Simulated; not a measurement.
Reactions of C2H2ClFS, SMILES `FC(Cl)C=S`.

Gas-phase electronic energies from the program, PBE0-D4/def2-TZVP geometries. CCSD(T)/CBS is the MP2 limit (def2-TZVPP, def2-QZVPP) plus CCSD(T) − MP2 in def2-TZVPP, frozen cores. This one scheme is used for every species. Functionals use def2-TZVPP. B3LYP here is the variant with VWN-RPA as its local correlation; programs differ in this. For Br outer-core shells are correlated without core-valence functions, which leaves a few kJ/mol of doubt a bond. Scalar relativity is left out up to krypton. One conformer a species, not always the lowest.

| reaction | CCSD/CBS(def2) (kJ/mol) | B3LYP-D4 (kJ/mol) | PBE0-D4 (kJ/mol) | r2SCAN-D4 (kJ/mol) |
| --- | --- | --- | --- | --- |
| `FC(Cl)C=S` + `NB(O)Cl` → `NB(Cl)OC=S` + `FCCl` | 22 | 9 | 11 | 9 |
| `FC(Cl)C=S` + H₂O → `OC=S` + `FCCl` | 9 | -7 | -7 | -11 |
| `FC(Cl)C=S` + `FC(F)Br` → `FC(Cl)C(F)(F)Br` + `C=S` | 19 | 27 | 26 | 24 |
| `FC(Cl)C=S` + `CBr` → `FC(Cl)CBr` + `C=S` | 7 | 15 | 15 | 17 |

Question: Give the CCSD(T)/CBS values in the same order. (An estimate is asked.)

Answer: Computed: 22, 10, 19, 8 kJ/mol.

Largest T1 diagnostic: 0.018, for `OC=S`.

Wall times of runs on species here: PBE0-D4/def2-TZVP vibrational analysis (10 runs), 0.8 s to 2.5 min each. They ran on 2 to 4 threads of various AMD EPYC, Arm Neoverse and Intel Xeon processors (where recorded), plus one NVIDIA H100 GPU for one of the runs. Some shared hosts and GPUs; development build.
